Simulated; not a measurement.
Species: Pa39+. Configuration: [Kr] 4d10 4f6 (the NIST ground configuration).

All-electron calculation, scalar-relativistic Kohn-Sham, SOGGA, spin-unpolarised, spherical densities, finite nucleus; Fermi nuclear charge, rms radius 5.6995 fm. Program: a radial shooting solver on a logarithmic mesh with Libxc functionals.

Energy parts (eV):
part                       energy
total                  -716052.77
kinetic                 840944.87
electron-nucleus      -1728905.71
Hartree                 182616.40
exchange-correlation    -10708.32

Orbitals (lengths in bohr, moments of r in powers of bohr; r(max) is where P^2 peaks; r(90%) holds 90 % of the orbital's charge):
orbital  occ.  eigenvalue (eV)  r(90%)    r(max)  <1/r>
1s          2        -114378.1  0.0257  0.008293  120.2
2s          2        -22534.53  0.0910   0.04914  28.33
2p          6        -19058.64  0.0885   0.04184  23.82
3s          2        -6783.205   0.220    0.1388  10.50
3p          6        -5812.502   0.229    0.1411  9.226
3d         10        -4959.733   0.215    0.1152  8.568
4s          2        -2720.185   0.447    0.3035  4.772
4p          6        -2385.363   0.477    0.3211  4.268
4d         10        -2053.331   0.493    0.3196  3.930
4f          6        -1721.353   0.477    0.2688  3.659
5s          0        -1431.183   0.793    0.5750  2.550
5p          0        -1293.892   0.846    0.6143  2.332

The highest occupied level is 4f at -1721.4 eV. The density falls to 0.001 e/bohr^3 at r = 1.00 bohr. For comparison, the ionisation energy in NIST's Atomic Spectra Database is 1760 eV (theoretical). In exact Kohn-Sham theory the highest level is minus the ionisation energy, but local and semilocal functionals leave it too shallow, through self-interaction and a potential that decays too fast; potentials with the right tail come closer.

Beside tabulated values, note that spin-unpolarised runs miss the spin-polarisation part of the exchange energy of open shells, and scalar-relativistic runs lack spin-orbit coupling.

Time and hardware: the run behind this needed 0.11 s on one thread of Arm Neoverse V2. The host was shared, so the time is rough.
